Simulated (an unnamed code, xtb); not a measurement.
Two structures of CH3BrFIn

We compare I, `[CH3][In]([F])[Br]`, a singlet, with II, a singlet given by its coordinates. Both are gas-phase species (loosely bound parts included), relaxed with B3LYP-D3(BJ)/def2-SVP.

I (Å):

```xyz
7

C    -0.6838   -0.0316   -0.2038
Br    3.1570    0.7098   -1.7263
F     1.9210    1.6588    1.6047
In    1.3152    0.7597   -0.0393
H    -1.0294    0.0815   -1.2393
H    -0.6501   -1.0963    0.0660
H    -1.3352    0.5148    0.4905
```

II (Å):

```xyz
7

C     0.1769    0.0888   -0.8649
Br   -1.6667   -0.1331   -0.2099
F     1.1113   -2.1515    0.8778
In   -0.6410   -2.6801    1.7839
H     0.4812    1.1109   -0.6155
H     0.1491   -0.0648   -1.9488
H     0.7761   -0.6719   -0.3434
```

Close contacts (Å): C1–Br2 1.97, Br2–In4 3.39, F3–In4 2.04, C1–H5 1.10, C1–H6 1.10, C1–H7 1.10.

Estimate which is lower in electronic energy at CCSD(T)/def2-SVP + ΔMP2/def2-TZVPP, and by roughly how much.

The CCSD(T)/def2-SVP + ΔMP2/def2-TZVPP calculation puts structure I lower, by 39.0 kJ/mol.

Level by level:

```csv
level,geometry,E(II) − E(I) (kJ/mol),departure from the last row (kJ/mol),"job, with rough time for the two"
GFN2-xTB,GFN2-xTB,−81.4,−120.4,optimisation
HF/STO-3G,GFN2-xTB,+344.8,+305.7,"single point, 1.5 s"
r2SCAN-D4/def2-SVP,GFN2-xTB,+49.0,+10.0,"single point, 2.9 s"
B3LYP-D3(BJ)/def2-SVP,B3LYP-D3(BJ)/def2-SVP,+20.2,−18.8,"optimisation, 1.7 min"
HF/def2-SVP,B3LYP-D3(BJ)/def2-SVP,+66.1,+27.1,part of the CCSD(T) run
MP2/def2-SVP,B3LYP-D3(BJ)/def2-SVP,+83.1,+44.1,part of the CCSD(T) run
CCSD(T)/def2-SVP,B3LYP-D3(BJ)/def2-SVP,+63.4,+24.4,single point
CCSD(T)/def2-SVP + ΔMP2/def2-TZVPP,B3LYP-D3(BJ)/def2-SVP,+39.0,,"single point, 39 s"
```

GFN2-xTB puts the two in the other order. The largest departure from CCSD(T)/def2-SVP + ΔMP2/def2-TZVPP is that of HF/STO-3G, 305.7 kJ/mol. A small imaginary or near-zero mode remains, so no thermal terms are given. The last row adds to CCSD(T) the change of the MP2 difference between the two basis sets, here −24.4 kJ/mol, a large step that makes the value less sure.

The correlated steps freeze 15 core orbitals; the filled d shell of Br and In is correlated, in a basis made for valence electrons. Atoms past krypton carry core potentials in the def2 sets, other sets are all-electron and non-relativistic, and no spin–orbit term is included. Programs: unnamed code, xtb 6.7.1; the last row on 2 threads of Intel(R) Xeon(R) Processor @ 2.70GHz on a shared host.
